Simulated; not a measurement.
**Nudged elastic band run: Si20H8CO**

The input (input.yaml):

```yaml
crystal:
  lattice:
    - [7.67918, 0.0, 0.0]
    - [0.0, 7.67918, 0.0]
    - [0.0, 0.0, 17.2555]
  atoms:
    - { symbol: H, position: [0.409392, 0.0, 0.0579525] }
    - { symbol: H, position: [0.090608, 0.0, 0.0579525] }
    - { symbol: H, position: [0.909392, 0.0, 0.0579525] }
    - { symbol: H, position: [0.590608, 0.0, 0.0579525] }
    - { symbol: H, position: [0.409392, 0.5, 0.0579525] }
    - { symbol: H, position: [0.090608, 0.5, 0.0579525] }
    - { symbol: H, position: [0.909392, 0.5, 0.0579525] }
    - { symbol: H, position: [0.590608, 0.5, 0.0579525] }
    - { symbol: Si, position: [0.25, 0.0, 0.1081105] }
    - { symbol: Si, position: [0.75, 0.0, 0.1081105] }
    - { symbol: Si, position: [0.25, 0.5, 0.1081105] }
    - { symbol: Si, position: [0.75, 0.5, 0.1081105] }
    - { symbol: Si, position: [0.24989398, 0.25035054, 0.18339949] }
    - { symbol: Si, position: [0.75003262, 0.25034333, 0.18339514] }
    - { symbol: Si, position: [0.24999867, 0.7493859, 0.18989541] }
    - { symbol: Si, position: [0.74997832, 0.74938501, 0.18988218] }
    - { symbol: Si, position: [-4.608e-05, 0.24138796, 0.2601762] }
    - { symbol: Si, position: [0.49996427, 0.24249592, 0.25980355] }
    - { symbol: Si, position: [-4.385e-05, 0.753347, 0.2715943] }
    - { symbol: Si, position: [0.50000803, 0.75369983, 0.27153181] }
    - { symbol: Si, position: [-0.00011967, 0.01017099, 0.34914261] }
    - { symbol: Si, position: [0.50001549, 0.01117331, 0.34821895] }
    - { symbol: Si, position: [-0.00010558, 0.49069107, 0.3456788] }
    - { symbol: Si, position: [0.49997484, 0.49129897, 0.34574851] }
    - { symbol: Si, position: [0.25097483, 0.06158788, 0.42710432] }
    - { symbol: Si, position: [0.74894768, 0.06146308, 0.42725391] }
    - { symbol: Si, position: [0.25012048, 0.34598103, 0.38468348] }
    - { symbol: Si, position: [0.74973683, 0.34587244, 0.38476851] }
    - { symbol: C, position: [0.49651749, 0.76228491, 0.52009937] }
    - { symbol: O, position: [0.49511109, 0.75277702, 0.58593797] }
basis:
  ecutwfc: 420.0
kpoints:
  mp_grid: { grid: [2, 2, 1] }
hamiltonian:
  xc: pbe
  pseudopotentials: { kind: paw, paw: { folder: soft_1 } }
scf:
  occupations: { method: fermi_dirac, width: 0.02 }
  lower_state_search: "off"
neb:
  images: 7
  f_tol: 0.05
  initial_path: idpp
  max_iterations: 44
  constraints: [{ sites: [0, 1, 2, 3, 4, 5, 6, 7, 8, 9, 10, 11] }]
  final_atoms:
    - { symbol: H, position: [0.40939201, 0.0, 0.05795254] }
    - { symbol: H, position: [0.09060797, 0.0, 0.05795254] }
    - { symbol: H, position: [0.90939198, 0.0, 0.05795254] }
    - { symbol: H, position: [0.59060795, 0.0, 0.05795254] }
    - { symbol: H, position: [0.40939201, 0.49999998, 0.05795254] }
    - { symbol: H, position: [0.09060797, 0.49999998, 0.05795254] }
    - { symbol: H, position: [0.90939198, 0.49999998, 0.05795254] }
    - { symbol: H, position: [0.59060795, 0.49999998, 0.05795254] }
    - { symbol: Si, position: [0.24999999, 0.0, 0.10811046] }
    - { symbol: Si, position: [0.74999997, 0.0, 0.10811046] }
    - { symbol: Si, position: [0.24999999, 0.49999998, 0.10811046] }
    - { symbol: Si, position: [0.74999997, 0.49999998, 0.10811046] }
    - { symbol: Si, position: [0.25006959, 0.25054513, 0.18259656] }
    - { symbol: Si, position: [0.7500197, 0.24770959, 0.18603478] }
    - { symbol: Si, position: [0.25001362, 0.75206027, 0.18746015] }
    - { symbol: Si, position: [0.74997958, 0.75024912, 0.19006679] }
    - { symbol: Si, position: [0.0038922, 0.25737754, 0.26141078] }
    - { symbol: Si, position: [0.49619348, 0.25736916, 0.2614497] }
    - { symbol: Si, position: [0.00353811, 0.75665893, 0.26983159] }
    - { symbol: Si, position: [0.49644685, 0.75670878, 0.26986141] }
    - { symbol: Si, position: [0.01802007, 0.01310357, 0.34825935] }
    - { symbol: Si, position: [0.48194848, 0.01316309, 0.34835054] }
    - { symbol: Si, position: [0.02978808, 0.49845113, 0.34525058] }
    - { symbol: Si, position: [0.47042969, 0.4984645, 0.34527224] }
    - { symbol: Si, position: [0.24972605, -0.05611448, 0.44647334] }
    - { symbol: Si, position: [0.74999515, 0.11523404, 0.39552211] }
    - { symbol: Si, position: [0.25006157, 0.22598374, 0.41457945] }
    - { symbol: Si, position: [0.75013684, 0.4135196, 0.40036302] }
    - { symbol: C, position: [0.25019934, 0.44713617, 0.38794657] }
    - { symbol: O, position: [0.74876622, 0.25667568, 0.47361485] }
  order_check: true
```

Command:

```bash
$ dft run input.yaml --threads 2 --pin off --max-ram 5120MiB --backend cpu --events-out ev --progress --plain --runs-dir out
```

Output, in part (warnings, iteration lines):

```
NEB end point (image 0): max|allowed force component| = 4.864e-3 eV/Å (the criterion of neb.relax_end_points is 1.000e-2)
NEB end point (image 8): max|allowed force component| = 2.365e-2 eV/Å (the criterion of neb.relax_end_points is 1.000e-2)
NEB iter   1: max|band force component| = 1.096e1 eV/Å  barrier→ = 11.1279 eV  barrier← = 12.1043 eV  Δτ_max = 0.2000 Å  (150 SCF iters)
NEB iter   2: max|band force component| = 9.608e0 eV/Å  barrier→ = 8.9776 eV  barrier← = 9.9540 eV  Δτ_max = 0.2000 Å  (85 SCF iters)
NEB iter   3: max|band force component| = 4.846e1 eV/Å  barrier→ = 6.9577 eV  barrier← = 7.9340 eV  Δτ_max = 0.1043 Å  (80 SCF iters)
NEB iter   4: max|band force component| = 7.651e0 eV/Å  barrier→ = 5.6658 eV  barrier← = 6.6421 eV  Δτ_max = 0.2000 Å  (82 SCF iters)
NEB iter   5: max|band force component| = 1.226e1 eV/Å  barrier→ = 3.5779 eV  barrier← = 4.5542 eV  Δτ_max = 0.1047 Å  (75 SCF iters)
NEB iter   6: max|band force component| = 8.976e0 eV/Å  barrier→ = 2.4580 eV  barrier← = 3.4344 eV  Δτ_max = 0.1053 Å  (71 SCF iters)
NEB iter   7: max|band force component| = 2.989e0 eV/Å  barrier→ = 1.5458 eV  barrier← = 2.5222 eV  Δτ_max = 0.2000 Å  (66 SCF iters)
NEB iter   8: max|band force component| = 4.179e0 eV/Å  barrier→ = 1.3820 eV  barrier← = 2.3583 eV  Δτ_max = 0.1059 Å  (68 SCF iters)
[... lines left out ...]
Error: NEB band did not converge after 44 iterations, 1 of which met `neb.f_tol` and sent the band, or an image, back on the path (`neb.climbing`): max|band force component| = 1.42e-1 eV/Å (threshold 5.0e-2); raise `neb.max_iterations` in a new run, which can start from the last band evaluated …
```

The run ended unconverged. The band force fell under the threshold earlier too, but the program's further tests of the path sent the band on. The band didn't meet its force threshold, so its energies are provisional: the largest band force was still 0.14 eV/Å, and over the last iterations the top stayed at 1.45 eV. Neighbouring images lie up to 2.1 Å apart, so the band is torn or far too coarse. Inner images lie below an end point, which means an intermediate or an end that isn't the lowest structure nearby. Limits of this set-up: coarse k mesh, thin slab, slab without dipole correction, no dispersion correction for a molecule that may bind weakly.

Final band (atoms are numbered from 1 in the order of the input):

```
image  path coordinate (Å)  energy (eV)  C29–O30 (Å)  Si23–C29 (Å)  Si24–C29 (Å)
    0                 0.00         0.00         1.14          5.29          3.66
    1                 2.09         0.01         1.14          4.15          3.84
    2                 4.18        -0.66         1.15          3.24          3.14
    3                 6.27        -0.66         1.16          3.69          2.87
    4                 8.36         0.12         1.38          3.60          1.90
    5                10.44         0.36         1.34          3.47          1.92
    6                12.56         1.44         2.51          3.17          1.84
    7                14.71        -1.44         2.91          1.87          1.88
    8                16.86        -0.98         4.36          1.89          1.89
```

Time of the run: 76 min on 2 threads of Arm Neoverse V1, with other jobs on the host, peak memory 2.7 GiB.
